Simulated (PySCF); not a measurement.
Ligand exchange on a metal centre used in film growth or etching (Zr CH3-H). Isolated molecules, 0 K electronic values unless said otherwise. One relaxed conformer stands for each flexible species; it need not be the lowest.

The LUMO from two functionals at the same geometries (PBE-D3(BJ)/def2-SVP), both in PySCF: PBE-D3(BJ)/def2-TZVP and B3LYP-D3(BJ)/def2-TZVP. B3LYP has the VWN-RPA correlation part, as in Gaussian. 

| species | PBE-D3(BJ)/def2-TZVP (eV) | B3LYP-D3(BJ)/def2-TZVP (eV) |
|---|---|---|
| 0 of 4 CH3 replaced by H | -1.77 | -1.02 |
| 1 of 4 CH3 replaced by H ([Zr(CH3)3(H)]) | -2.10 | -1.36 |
| 2 of 4 CH3 replaced by H | -2.58 | -1.87 |
| 4 of 4 CH3 replaced by H ([Zr(H)4]) | -3.52 | -2.76 |

Over these rows, drawn at random from the members with no instability flagged (it was tested for open shells, ions and some series alone), PBE minus B3LYP-D3(BJ): mean -0.74 eV, from -0.76 eV to -0.71 eV.
